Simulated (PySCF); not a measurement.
## `FC(F)(F)c1ccco1`, C₅H₃F₃O

Geometry:
| atom | x (Å) | y (Å) | z (Å) |
| --- | --- | --- | --- |
| F1 | 2.109 | 1.079 | 1.271 |
| C2 | 1.846 | 0.283 | 0.232 |
| F3 | 2.434 | -0.892 | 0.453 |
| F4 | 2.417 | 0.839 | -0.839 |
| C5 | 0.383 | 0.081 | 0.039 |
| C6 | -0.398 | -1.034 | 0.100 |
| C7 | -1.726 | -0.584 | -0.170 |
| C8 | -1.632 | 0.762 | -0.370 |
| O9 | -0.356 | 1.170 | -0.244 |
| H10 | -0.062 | -2.046 | 0.311 |
| H11 | -2.632 | -1.185 | -0.211 |
| H12 | -2.360 | 1.534 | -0.603 |

The calculation used PySCF 2.14.0, TDDFT CAM-B3LYP/aug-cc-pVDZ excited states, vertical, gas phase. Geometry: PBE0-D3(BJ)/def2-SVP.

Problem. Give the one- and two-photon strengths of the lowest singlets.

Solution. δ for parallel linear polarisation; σ at the peak of a Lorentzian of half width 0.1 eV, single beam; Ω is circular over linear.
| state | E (eV) | f | photon λ (nm) | δ (au) | σ (GM) | Ω | main |
| --- | --- | --- | --- | --- | --- | --- | --- |
| S1 | 6.12 | 0.216 | 405 | 14 | 0.19 | 1.44 | HOMO→LUMO+1 0.97 |
| S2 | 6.45 | 0.007 | 385 | 94.9 | 1.44 | 1.50 | HOMO→LUMO 0.90 |
| S3 | 6.91 | 0.003 | 359 | 123 | 2.15 | 0.97 | HOMO−1→LUMO+1 0.58, HOMO→LUMO+7 0.31 |
| S4 | 7.05 | 0.018 | 352 | 14 | 0.25 | 1.50 | HOMO→LUMO+2 0.81 |
| S5 | 7.23 | 0.003 | 343 | 30 | 0.57 | 1.50 | HOMO→LUMO+3 0.70, HOMO→LUMO+2 0.09 |
| S6 | 7.68 | 0.039 | 323 | 49.6 | 1.07 | 0.34 | HOMO→LUMO+5 0.85 |

Among these, the strongest one-photon state is S1, the strongest two-photon state S3, with a dipole change of 0.4 D (relaxed, norm of the difference vector).

Run time: the PySCF run behind this (12 atoms in its input) took 53 s of wall time on one thread of Arm Neoverse V2. The host was shared, so the time is rough.
